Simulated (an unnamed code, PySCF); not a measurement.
Noncovalent pair: C2H2 (SMILES C#C) (first 4 atoms) with H4OSi (SMILES O[SiH3]); geometry from B3LYP-D3(BJ)/def2-TZVP, rigid monomers moved along the line of their centres of mass till C1···H7 is 2.17 Å.
(charge 0, multiplicity 1):
| atom | x (Å) | y (Å) | z (Å) |
|---|---|---|---|
| C | 0.1352 | 0.8027 | 0.5367 |
| C | 0.2253 | -0.3889 | 0.4559 |
| H | 0.0585 | 1.8612 | 0.6060 |
| H | 0.3089 | -1.4465 | 0.3811 |
| O | -1.0606 | -0.0659 | 3.2305 |
| Si | 0.2309 | -0.0125 | 4.2537 |
| H | -0.8711 | 0.0062 | 2.2870 |
| H | 1.1861 | -1.1208 | 3.9982 |
| H | -0.3169 | -0.1374 | 5.6198 |
| H | 0.9794 | 1.2649 | 4.1335 |

Quantity: the interaction energy.

Interaction energies are E(AB) − E(A) − E(B) at the monomers' geometry in the complex; basis-set methods are counterpoise corrected.

Frozen-core correlation. CBS(a, b) extrapolates the correlation energy as X⁻³ and adds the Hartree–Fock energy of set b.

Run with the unnamed code (Gaussian basis) for Hartree–Fock, density functionals and correlated methods; PySCF for the dispersion terms. Values without a source in brackets are computed.

Costs are ratios of core time to PBE/def2-TZVPPD (roughly 7 s), for whole runs (searches for the state included, and forces where a run took them) on one shared machine, so rough; each difference counts from -2.83 kcal/mol (MP2/CBS(aug-cc-pV(D+d)Z, aug-cc-pV(T+d)Z) + ΔCCSD(T)/aug-cc-pV(D+d)Z, a level with limits of its own).

```csv
level,basis functions,cost,difference (kcal/mol)
PBE/def2-TZVPPD,264,×1,0.54
PBE-D3(BJ)/def2-TZVPPD,264,×1,-0.91
MP2/aug-cc-pV(T+d)Z,331,×1,-0.07
PBE0/def2-TZVPPD,264,×1,0.59
PBE0-D3(BJ)/def2-TZVPPD,264,×1,-0.79
B3LYP/def2-TZVPPD,264,×1,1.85
B3LYP-D3(BJ)/def2-TZVPPD,264,×1,-0.54
r2SCAN/def2-TZVPPD,264,×2,-0.16
r2SCAN-D3(BJ)/def2-TZVPPD,264,×2,-0.70
wB97X-V/def2-TZVPPD,264,×3,-0.09
wB97M-V/def2-TZVPPD,264,×4,-0.18
CCSD(T)/aug-cc-pV(D+d)Z,155,×9,1.13
```

The unnamed code is a program for electronic structure.
